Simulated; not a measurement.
Consider the hydrogenolysis of a B–Cl bond: `C=C(F)B(S)Cl` + H₂ → `C=C(F)BS` + HCl.

Calculated with an electronic-structure code (gas phase, PBE0-D4/def2-TZVP geometries, no zero-point term in ΔE). CCSD(T)/CBS adds triple-zeta CCSD(T) − MP2 to the extrapolated MP2 energy (def2 sets, frozen cores). This one scheme is used for every species. Functionals use def2-TZVPP. B3LYP here is the variant with VWN-RPA as its local correlation; programs differ in this. Each species was taken in one conformer, which may not be the lowest.

Question: Is it downhill or uphill in electronic energy at CCSD(T)/CBS, and by how much? (Best estimate.)

Answer: The calculation gave: Uphill: ΔE = +0.52 eV.

Question: What do these levels give: PBE-D4, B3LYP-D4, ωB97X-V, PBE, r2SCAN, B3LYP, HF/def2-TZVPP, CCSD/def2-TZVPP, HF/def2-QZVPP, SCS-MP2/def2-QZVPP, MP2/CBS(def2), CCSD/CBS(def2)? (An estimate is asked.)

Answer: the program gave: PBE-D4 0.57, B3LYP-D4 0.51, ωB97X-V 0.51, PBE 0.51, r2SCAN 0.57, B3LYP 0.40, HF/def2-TZVPP 0.28, CCSD/def2-TZVPP 0.43, HF/def2-QZVPP 0.27, SCS-MP2/def2-QZVPP 0.53, MP2/CBS(def2) 0.63, CCSD/CBS(def2) 0.46 eV.

Largest T1 diagnostic among the species: 0.014.

The D4 term adds +0.11 eV with B3LYP and +0.06 eV with PBE0; it sums over pairs of atoms, weighted by their polarisabilities, and B3LYP, whose exchange is more repulsive, gets the larger term. In def2-TZVPP, CCSD(T) changes the Hartree–Fock value by +0.22 eV (the triples alone add +0.06 eV) and MP2 changes it by +0.33 eV.

Wall-clock times of runs on species here (2 to 9 atoms): CCSD(T)/def2-QZVPP single point (2 runs), 0.15 to 0.95 s each on 2 threads; CCSD(T)/def2-TZVPP single point (4 runs), 0.1 s to 4.8 min each on 2 to 4 threads. They ran on Arm Neoverse N1 or Arm Neoverse V1 (where recorded). Some hosts were shared with other jobs. The program was a development build.
